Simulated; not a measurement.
Values are calculated unless marked as measured or tabulated.
Correlation energies from several functionals, in hartree. Species: Mg [Ne] 3s2; No+ [Rn] 5f14 7s1; Re [Xe] 4f14 5d5 6s2. Level of theory: non-relativistic Kohn-Sham, LDA (Slater exchange, Perdew-Wang correlation), spin-polarised, spherical densities, point nucleus (a radial shooting solver on a logarithmic mesh with Libxc functionals). Every spin shell is full or empty, so the densities are truly spherical. Functionals are evaluated on that one density, not self-consistently.

| functional | Mg | No+ | Re |
|---|---|---|---|
| PW92 | -0.88730 | -10.935 | -7.6682 |
| VWN5 | -0.89142 | -10.978 | -7.7004 |
| Wigner | -0.60485 | -5.4706 | -3.9498 |
| Chachiyo | -0.87014 | -10.826 | -7.5778 |
| LYP | -0.46093 | -5.6248 | -3.9935 |
| P86 | -0.46250 | -7.3725 | -5.0391 |
| AM05 | -0.79765 | -10.361 | -7.2160 |
| TPSS | -0.41280 | -6.5858 | -4.4719 |
| B95 | -0.46849 | -8.2480 | -5.5429 |
| Tao-Mo | -0.36802 | -6.4737 | -4.3698 |

Timing: 3 timed runs behind this took 0.18 to 0.51 s of wall time each, on one thread (processor not recorded).
